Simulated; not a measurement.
Db XIII, configuration [Rn] 5f7 (the NIST ground configuration). Method: Dirac Kohn-Sham, exchange-only PBE, spin-unpolarised, spherical densities, finite nucleus; open shells fill j = l - 1/2 first; Fermi nuclear charge, rms radius 5.96 fm (estimated from 0.836 A^(1/3) + 0.57 fm); computed with a radial shooting solver on a logarithmic mesh with Libxc functionals.

Radial electron density D(r) = 4 pi r^2 rho(r):

```
   r/bohr * D(r) (the largest magnitude, 209, reaches the edge; | marks zero)
 0.001717 |                      *
  0.00229 |                            *
  0.00303 |                                   *
 0.004042 |                                         *
 0.005348 |                                             *
 0.007132 |                                              *
 0.009513 |                                            *
  0.01259 |                                        *
  0.01679 |                                        *
  0.02221 |                                             *
  0.02963 |                                                     *
  0.03951 |                                                     *
  0.05228 |                                              *
  0.06973 |                                              *
  0.09226 |                                                      *
   0.1231 |                                                *
   0.1641 |                                    *
   0.2172 |                                        *
   0.2896 |                                   *
   0.3832 |                  *
   0.5111 |               *
   0.6763 |           *
    0.902 |      *
    1.203 |   *
    1.592 |*
    2.123 *
    2.809 *
```

D(r) has 4 maxima, at r = 0.00664, 0.0342, 0.0976, 0.235 bohr, and minima at 0.0149, 0.0604, 0.169 bohr, inside which lie 2.17, 10.70, 30.19 electrons.

Run time: the calculation behind this took 0.2 s on one thread (processor not recorded).
